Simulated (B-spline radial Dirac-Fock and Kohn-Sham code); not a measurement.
Model: configuration-average Dirac-Fock orbitals. Program: an atomic code on a B-spline grid.

Q: This computed X-ray form factor belongs to an atom or ion in its tabulated ground configuration. Which?

| sin θ/λ (Å⁻¹) | f₀ |
| --- | --- |
| 0.1 | 29.878 |
| 0.15 | 29.726 |
| 0.44 | 27.794 |
| 0.55 | 26.688 |
| 0.68 | 25.214 |
| 0.85 | 23.132 |
| 2.52 | 8.135 |
| 6.02 | 3.013 |
| 7.49 | 2.084 |

A: Gd³⁴⁺, with 30 electrons in [Ar] 3d10 4s2. f₀ tends to the number of electrons as s goes to zero, which the first rows give only roughly, and the rate of fall reflects the nuclear charge, 64.

Q: This computed X-ray form factor belongs to an atom or ion in its tabulated ground configuration. Which?

| sin θ/λ (Å⁻¹) | f₀ |
| --- | --- |
| 0.31 | 21.177 |
| 0.47 | 16.223 |
| 0.89 | 8.605 |
| 1.11 | 7.047 |
| 1.37 | 6.021 |
| 1.7 | 5.065 |
| 3.23 | 2.012 |
| 4.96 | 1.184 |
| 7.61 | 0.758 |

A: Ga⁺, with 30 electrons in [Ar] 3d10 4s2. f₀ tends to the number of electrons as s goes to zero, which the first rows give only roughly, and the rate of fall reflects the nuclear charge, 31.

Q: This computed X-ray form factor belongs to an atom or ion in its tabulated ground configuration. Which?

```tsv
sin θ/λ (Å⁻¹)	f₀
0.35	66.670
0.5	61.894
1.1	41.050
1.4	33.478
1.6	29.526
1.8	26.213
3	15.004
3.5	13.080
5	9.048
```

A: Mt³⁷⁺, with 72 electrons in [Xe] 4f14 5d4. f₀ tends to the number of electrons as s goes to zero, which the first rows give only roughly, and the rate of fall reflects the nuclear charge, 109.

Q: This computed X-ray form factor belongs to an atom or ion in its tabulated ground configuration. Which?

| sin θ/λ (Å⁻¹) | f₀ |
| --- | --- |
| 0.06 | 60.903 |
| 0.09 | 60.783 |
| 0.12 | 60.615 |
| 0.18 | 60.139 |
| 0.36 | 57.664 |
| 0.45 | 55.911 |
| 0.87 | 44.962 |
| 1.09 | 38.706 |
| 5.15 | 7.456 |

A: No⁴¹⁺, with 61 electrons in [Kr] 4d10 4f14 5s1. f₀ tends to the number of electrons as s goes to zero, which the first rows give only roughly, and the rate of fall reflects the nuclear charge, 102.
